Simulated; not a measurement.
All-electron atom: Lr8+ in [Hg] 5f10 6p5 (not the ground configuration).

Calculated with a radial shooting solver on a logarithmic mesh with Libxc functionals: scalar-relativistic Kohn-Sham, r2SCAN, spin-polarised, spherical densities, finite nucleus; open shells are filled with parallel spins first (spin-orbit coupling, left out, can overturn this in heavy ions); meta-GGA in the generalised Kohn-Sham scheme; Fermi nuclear charge, rms radius 5.95 fm (estimated from 0.836 A^(1/3) + 0.57 fm).

Energy parts (hartree):
| part | energy |
|---|---|
| total | -37479.4952 |
| kinetic | 46599.5714 |
| electron-nucleus | -96758.9231 |
| Hartree | 13256.8618 |
| exchange-correlation | -577.0053 |

Orbitals (lengths in bohr, moments of r in powers of bohr; <r^-3> diverges for s and p1/2; r(max) is where P^2 peaks):
1s up: occ. 1; eigenvalue (hartree) -5660.799; <r^4> 1.045e-07; <r> 0.01142; r(max) 0.006490
1s down: occ. 1; eigenvalue (hartree) -5660.795; <r^4> 1.045e-07; <r> 0.01142; r(max) 0.006490
2s up: occ. 1; eigenvalue (hartree) -1113.008; <r^4> 0.00001345; <r> 0.04789; r(max) 0.04014
2s down: occ. 1; eigenvalue (hartree) -1113.006; <r^4> 0.00001344; <r> 0.04789; r(max) 0.04014
2p up: occ. 3; eigenvalue (hartree) -882.4415; <r^4> 0.00001405; <r> 0.04633; r(max) 0.03566; <r^-3> 78160
2p down: occ. 3; eigenvalue (hartree) -882.4384; <r^4> 0.00001405; <r> 0.04633; r(max) 0.03566; <r^-3> 78160
3s up: occ. 1; eigenvalue (hartree) -295.0255; <r^4> 0.0004728; <r> 0.1240; r(max) 0.1147
3s down: occ. 1; eigenvalue (hartree) -294.9822; <r^4> 0.0004727; <r> 0.1240; r(max) 0.1147
3p up: occ. 3; eigenvalue (hartree) -232.4417; <r^4> 0.0006260; <r> 0.1311; r(max) 0.1205; <r^-3> 19880
3p down: occ. 3; eigenvalue (hartree) -232.3944; <r^4> 0.0006259; <r> 0.1311; r(max) 0.1205; <r^-3> 19880
3d up: occ. 5; eigenvalue (hartree) -187.3233; <r^4> 0.0004943; <r> 0.1202; r(max) 0.09927; <r^-3> 1954
3d down: occ. 5; eigenvalue (hartree) -187.2861; <r^4> 0.0004941; <r> 0.1202; r(max) 0.09926; <r^-3> 1955
4s up: occ. 1; eigenvalue (hartree) -83.74956; <r^4> 0.009029; <r> 0.2656; r(max) 0.2542
4s down: occ. 1; eigenvalue (hartree) -83.72776; <r^4> 0.009035; <r> 0.2657; r(max) 0.2543
4p up: occ. 3; eigenvalue (hartree) -63.35306; <r^4> 0.01343; <r> 0.2912; r(max) 0.2774; <r^-3> 5554
4p down: occ. 3; eigenvalue (hartree) -63.33974; <r^4> 0.01343; <r> 0.2913; r(max) 0.2774; <r^-3> 5549
4d up: occ. 5; eigenvalue (hartree) -46.07215; <r^4> 0.01647; <r> 0.3009; r(max) 0.2798; <r^-3> 509.1
4d down: occ. 5; eigenvalue (hartree) -46.05440; <r^4> 0.01644; <r> 0.3009; r(max) 0.2799; <r^-3> 508.7
4f up: occ. 7; eigenvalue (hartree) -28.98066; <r^4> 0.01619; <r> 0.2896; r(max) 0.2387; <r^-3> 118.0
4f down: occ. 7; eigenvalue (hartree) -28.94324; <r^4> 0.01615; <r> 0.2896; r(max) 0.2388; <r^-3> 117.9
5s up: occ. 1; eigenvalue (hartree) -23.31441; <r^4> 0.1435; <r> 0.5364; r(max) 0.5154
5s down: occ. 1; eigenvalue (hartree) -23.19820; <r^4> 0.1424; <r> 0.5353; r(max) 0.5147
5p up: occ. 3; eigenvalue (hartree) -16.73840; <r^4> 0.2433; <r> 0.6087; r(max) 0.5787; <r^-3> 1460
5p down: occ. 3; eigenvalue (hartree) -16.58870; <r^4> 0.2416; <r> 0.6075; r(max) 0.5777; <r^-3> 1471
5d up: occ. 5; eigenvalue (hartree) -10.66873; <r^4> 0.4353; <r> 0.6930; r(max) 0.6403; <r^-3> 116.2
5d down: occ. 5; eigenvalue (hartree) -10.50034; <r^4> 0.4338; <r> 0.6919; r(max) 0.6390; <r^-3> 117.0
5f up: occ. 7; eigenvalue (hartree) -4.98183; <r^4> 1.290; <r> 0.8710; r(max) 0.7390; <r^-3> 17.98
5f down: occ. 3; eigenvalue (hartree) -4.81224; <r^4> 1.332; <r> 0.8747; r(max) 0.7385; <r^-3> 17.96
6s up: occ. 1; eigenvalue (hartree) -6.96227; <r^4> 2.538; <r> 1.105; r(max) 1.043
6s down: occ. 1; eigenvalue (hartree) -6.80898; <r^4> 2.597; <r> 1.110; r(max) 1.045
6p up: occ. 3; eigenvalue (hartree) -5.13139; <r^4> 5.004; <r> 1.308; r(max) 1.227; <r^-3> 312.8
6p down: occ. 2; eigenvalue (hartree) -5.00842; <r^4> 5.198; <r> 1.320; r(max) 1.233; <r^-3> 304.0

The highest occupied level is 5f down at -130.95 eV. Summed over all electrons, <r^2> = 33.17 bohr^2, which gives a Langevin (diamagnetic) susceptibility term of -26.3 x 10^-6 cm^3/mol. Spin moment in Bohr magnetons: 5. The spin density at the nucleus is -65.8 e/bohr^3 (1s -7.4, 2s 0.6, 3s -52.5, 4s 77.8, 5s -166.5, 6s 82.2).

Cost: the run behind this needed 0.36 s of wall time on one thread (processor not recorded).
